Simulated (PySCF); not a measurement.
Species: C₅H₁₂N₂SSi₂.
Cartesian coordinates in Å at the PBE0-D3(BJ)/def2-SVP level; atoms count from 1:
```xyz
22
C5H12N2SSi2 angstrom
N      2.015    0.684   -2.158
C      1.596    0.725   -1.076
Si     0.835    0.745    0.641
S      2.047   -0.530    1.846
Si     3.988   -0.341    0.907
N     -0.760    0.143    0.624
C     -1.105   -1.194    0.163
C     -1.987   -0.959   -1.074
C     -2.556    0.464   -0.886
C     -1.958    0.947    0.446
H      0.819    2.166    1.068
H      4.932   -0.916    1.906
H      4.050   -1.111   -0.366
H      4.313    1.093    0.658
H     -1.672   -1.723    0.952
H     -0.206   -1.792   -0.043
H     -2.773   -1.724   -1.161
H     -1.379   -1.013   -1.989
H     -3.655    0.484   -0.866
H     -2.234    1.119   -1.709
H     -2.661    0.750    1.277
H     -1.731    2.023    0.461
```

Computed with PySCF 2.14.0, PBE0-D3(BJ)/def2-SVP geometry optimisation, gas phase.

Take the most abundant isotopes and a rigid rotor. The values belong to one conformer with, in the numbering `[N:1]#[C:2][Si@H:3]([S:4][SiH3:5])[N:6]1[CH2:7][CH2:8][CH2:9][CH2:10]1`, C2–Si3–S4–Si5 29°, C2–Si3–N6–C7 59°, Si3–N6–C7–C8 -116°, N6–C7–C8–C9 -23°, C7–C8–C9–C10 0°, C8–C9–C10–N6 23°.

Problem. What are A, B and C (MHz)?

Solution. Ia = 318.83, Ib = 1012.03, Ic = 1141.01 u·Å²; 505379 MHz·u·Å²/I gives A = 1585, B = 499.4, C = 442.9 MHz.

Problem. Classify the top.

Solution. A near-prolate asymmetric top. Ray's parameter κ = (2B − A − C)/(A − C) = -0.901; −1 is the prolate and +1 the oblate limit.

Problem. Is it planar, by Δ = Ic − Ia − Ib?

Solution. Not planar: Δ = Ic − Ia − Ib = -189.85 u·Å². For a rigid frame Δ = −2 Σ m c², so Σ m c² = 94.93 u·Å² lies off the ab plane: 26.00 from hydrogen and 68.93 from heavier atoms. The atom farthest from that plane is 2.27 Å away.

Problem. Give the other two planar moments, Paa and Pbb, and the rms extents of the mass along the axes.

Solution. Paa = Σ m a² = (Ib + Ic − Ia)/2 = 917.11 and Pbb = Σ m b² = (Ia + Ic − Ib)/2 = 223.90 u·Å². With the mass M = 188.03 u, the rms extents √(P/M) along a, b and c are 2.21, 1.09, 0.71 Å.

Problem. Which lines would a microwave search look for?

Solution. The dipole components are |μa| = 1.68 D, |μb| = 1.76 D, |μc| = 0.46 D. The squared components, which scale the intensities, stand as 0.92 : 1.00 : 0.07 (a : b : c). Some of the stronger lines:

| type | branch | J(Ka,Kc) | MHz | lower level (cm⁻¹) |
| --- | --- | --- | --- | --- |
| b | R | 2(0,2) ← 1(1,1) | 797 | 0.068 |
| a | R | 1(0,1) ← 0(0,0) | 942 | 0.000 |
| b | Q | 1(1,0) ← 1(0,1) | 1142 | 0.031 |
| b | Q | 2(1,1) ← 2(0,2) | 1201 | 0.094 |
| a | R | 2(1,2) ← 1(1,1) | 1828 | 0.068 |
| a | R | 2(0,2) ← 1(0,1) | 1882 | 0.031 |
| a | R | 2(1,1) ← 1(1,0) | 1941 | 0.070 |
| b | R | 1(1,1) ← 0(0,0) | 2028 | 0.000 |
| b | R | 2(1,2) ← 1(0,1) | 2914 | 0.031 |
| c | R | 2(1,1) ← 1(0,1) | 3083 | 0.031 |
| b | Q | 2(2,0) ← 2(1,1) | 3259 | 0.134 |
| b | Q | 2(2,1) ← 2(1,2) | 3427 | 0.129 |
| b | R | 2(2,1) ← 1(1,0) | 5198 | 0.070 |
| b | R | 2(2,0) ← 1(1,1) | 5257 | 0.068 |

Problem. Estimate the classical rotational partition function at 10 K, 25 K and 298.15 K.

Solution. Point group C1, symmetry number σ = 1; q = (√π/σ)·√((kT/h)³/(ABC)), k/h = 20836.6 MHz/K: 9000 at 10 K, 35600 at 25 K, 1470000 at 298.15 K.

No PBE0-D3(BJ)/def2-SVP frequencies stand behind this structure, so it isn't proved a minimum. Zero-point vibration and centrifugal distortion are left out. A rigid rotor knows nothing of internal rotation, which can split or shift real lines. Quadrupole hyperfine structure (14N) is left out.

Timing: the PBE0-D3(BJ)/def2-SVP geometry optimisation behind this (22 atoms in its input) took 14 min of wall time on one thread of Intel Xeon at 2.7 GHz, with a peak memory of 0.96 GiB. The host was shared with other jobs, which can slow a run.
